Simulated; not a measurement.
Computed with an electronic-structure code on PBE0-D4/def2-TZVP structures; ΔE is electronic, products minus reactants. CBS: MP2 limit from def2 TZ/QZ plus the TZ coupled-cluster correction, frozen cores. This one scheme is used for every species. DFT in def2-TZVPP. Each species was taken in one conformer, which may not be the lowest.

Consider the cleavage of the B–P bond: `C#CBP` + NH₃ → `C#CBN` + PH₃.

`C#CBP`:

```xyz
8

C    -1.442   -1.361    1.099
C    -0.938   -0.477    0.445
B    -0.292    0.618   -0.355
P     1.398    0.381   -1.133
H    -1.893   -2.136    1.675
H    -0.904    1.608   -0.626
H     2.112   -0.301   -0.123
H     1.959    1.668   -0.982
```

NH₃:

```xyz
4

N    -0.226    0.147   -0.083
H    -0.487   -0.730    0.351
H     0.384   -0.076   -0.860
H     0.328    0.659    0.592
```

`C#CBN`:

Cartesian coordinates in Å:
```
C -1.306 -0.127 -1.744
C -0.453 -0.199 -0.894
B 0.647 -0.312 0.160
N 0.548 0.386 1.355
H -2.059 -0.066 -2.495
H 1.604 -1.003 -0.032
H 1.250 0.337 2.072
H -0.230 0.983 1.578
```

PH₃:

Z-matrix (Å, degrees):
```
P
H 1 1.420
H 1 1.420 2 93.1
H 1 1.420 2 93.1 3 93.3
```

```
             level  ΔE (eV)
      CAM-B3LYP-D4    -1.24
            B2PLYP    -1.18
           LC-ωPBE    -1.20
SCS-MP2/def2-TZVPP    -1.20
```

(1) What does CCSD(T)/CBS give? (Estimate.)

Largest T1 diagnostic among the species: 0.017.

Results:

(1) The calculation gave: -1.14 eV. The listed levels differ from it by -0.10, -0.04, -0.06, -0.06 eV.

The D4 term adds +0.03 eV with B3LYP and +0.02 eV with PBE0; it sums over pairs of atoms, weighted by their polarisabilities, and B3LYP, whose exchange is more repulsive, gets the larger term. Leaving LDA and LC-ωPBE aside and taking each functional with its dispersion term where it has one, the values, not all of them listed here, spread over 0.21 eV, from CAM-B3LYP-D4 to revPBE-D4. LDA lies −0.08 eV from PBE without D4.

B3LYP here is the variant with VWN-RPA as its local correlation; programs differ in this.

CCSD(T)/CBS has its own doubt, a few kJ/mol and more with outer-core shells, so smaller differences from it don't rank the levels.

Wall-clock times of runs on species here (4 to 8 atoms): revPBE-D4/def2-TZVPP single point (4 runs), 0.55 to 1.9 s each; PBE-D4/def2-TZVPP single point (4 runs), 0.7 to 2.3 s each; CAM-B3LYP-D4/def2-TZVPP single point (4 runs), 0.56 to 2.9 s each; LC-wPBE/def2-TZVPP single point (3 runs), 0.75 to 2.4 s each; PBE0-D4/def2-TZVP relaxation (4 runs), 2.4 to 21 s each; PBE0-D4/def2-TZVP vibrational analysis (4 runs), 7.5 to 94 s each. They ran on 2 threads of AMD EPYC 7R13 or Arm Neoverse V1 (where recorded). Some hosts were shared, and the program was a development build.
